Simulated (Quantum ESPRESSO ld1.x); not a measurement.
Results of a calculation; reference values are marked as such.
Question: All-electron atom: Pa64+ in [Ar] 3d9. Code: ld1.x of Quantum ESPRESSO 7.5. Model: Dirac Kohn-Sham, revPBE, spin-unpolarised, spherical densities, point nucleus; open shells fill j = l - 1/2 first. Some entries of the table are withheld. Estimate them.

orbital  occ.  eigenvalue (hartree)  <r^2> (bohr^2)
1s1/2       2              -4301.08             (1)
2s1/2       2              -922.843        0.003954
2p1/2       2              -895.802        0.002730
2p3/2       4              -761.542        0.003880
3s1/2       2              -335.763         0.02447
3p1/2       2              -324.103         0.02189
3p3/2       4              -291.386         0.02724
3d3/2       4              -273.945             (2)
3d5/2       5              -267.097             (3)
4s1/2       0              -169.623         0.09171
4p1/2       0              -164.536         0.08859
4p3/2       0              -152.718          0.1033

Answer: 
(1) 1s1/2 <r^2> (bohr^2): 0.0002694
(2) 3d3/2 <r^2> (bohr^2): 0.02018
(3) 3d5/2 <r^2> (bohr^2): 0.02158

Time and hardware: the calculation behind this took 1.5 s of wall time on one thread (processor not recorded).
